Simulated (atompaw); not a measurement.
# LDA (PW92) PAW (atompaw) dataset for palladium (Pd), scalar-relativistic all-electron reference.

- Element: palladium (Pd)
- Generator: atompaw 4.2.0.5
- Type: PAW
- Functional: LDA (PW92)
- Relativity: scalar-relativistic
- Frozen core: [Kr]
- Valence charge: 10
- Reference configuration: 4d9 5s0 5p0 (charge +1)
- Partial waves: 5s (bound, empty): rc 2.65 bohr; 5s channel at 2.55 Ry: rc 2.65 bohr; 5p (bound, empty): rc 2.65 bohr; 5p channel at 0.2 Ry: rc 2.65 bohr; 4d (bound): rc 2.65 bohr; 4d channel at -0.75 Ry: rc 1.95 bohr
- Local potential: vpsmatchnc scheme with l = 3 at 1 Ry, radius 2.10 bohr
- Core correction: smooth core density matched at 1.95 bohr
- Augmentation charge: sinc compensation charge, radius 2.25 bohr; PAW radius 2.65 bohr; waves and projectors: custom polynom2 7 10 vanderbiltortho

All-electron outer shells of the reference configuration (LDA (PW92), scalar-relativistic, ld1.x):

```json
{"shell": "4p", "level (eV)": "-62.63", "outermost node (bohr)": "0.46", "outermost maximum (bohr)": "0.91"}
{"shell": "4d", "level (eV)": "-14.89", "outermost node (bohr)": "0.45", "outermost maximum (bohr)": "1.09"}
{"shell": "5s", "level (eV)": "-11.37", "outermost node (bohr)": "1.14", "outermost maximum (bohr)": "2.42"}
{"shell": "5p", "level (eV)": "-6.38", "outermost node (bohr)": "1.29", "outermost maximum (bohr)": "3.07"}
```

**Question.** Is a potential produced?

**Answer.** No. atompaw 4.2.0.5 stopped with "atompaw: The overlap operator has at least one negative eigenvalue!": the overlap operator built from these waves and projectors is not positive definite.

The atompaw run behind this lasted 1.4 s of wall time on one thread (processor not recorded).
